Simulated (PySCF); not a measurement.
**Core-level binding energies of (H2Ga-mu-NHMe)2**

Species: (H2Ga-mu-NHMe)2, C₂H₁₂Ga₂N₂.
Bonds: Ga1–N4, Ga1–N9, N4–C5, N4–Ga6, Ga6–N9, N9–C10. Hydrogens: H2, H3 on Ga1; H11 on N4; H12, H13, H14 on C5; H7, H8 on Ga6; H15 on N9; H16, H17, H18 on C10.

The calculation used delta-SCF UKS SCAN, pcX-2 on the ionised atom, pcseg-1 elsewhere, spin-free X2C (PySCF). Binding energies are ΔSCF values: E(core-ionised, relaxed orbitals) − E(ground state) at a fixed geometry, referred to the vacuum level.

Give the core binding energies atom by atom.

```
atom(s)                       environment  level  binding energy (eV)  count
  N4/N9  nitrogen bonded to C, 2 Ga and H   N 1s               404.65      2
 C5/C10        carbon bonded to N and 3 H   C 1s               291.66      2
```

Which effective nuclear charge Zeff reproduces each element's mean 1s value in the hydrogen-like formula E = 13.606 eV × Zeff²?

C (Z = 6): mean 291.7 eV, Zeff = 4.63, Z − Zeff = 1.37; N (Z = 7): mean 404.6 eV, Zeff = 5.45, Z − Zeff = 1.55. Means run over the listed sites, weighted by atom count.

Atoms equivalent by their bonding share one computed value, that of the first of them. No level of gallium is listed. Geometry: PBE0-D3(BJ)/def2-SVP, one conformer, isolated molecule.

The run took 20 s of wall time on one thread of an AMD EPYC 9R45, no GPU, shared host with 96 logical CPUs at a one-minute load of 51, and the process peaked at 0.70 GiB of memory.
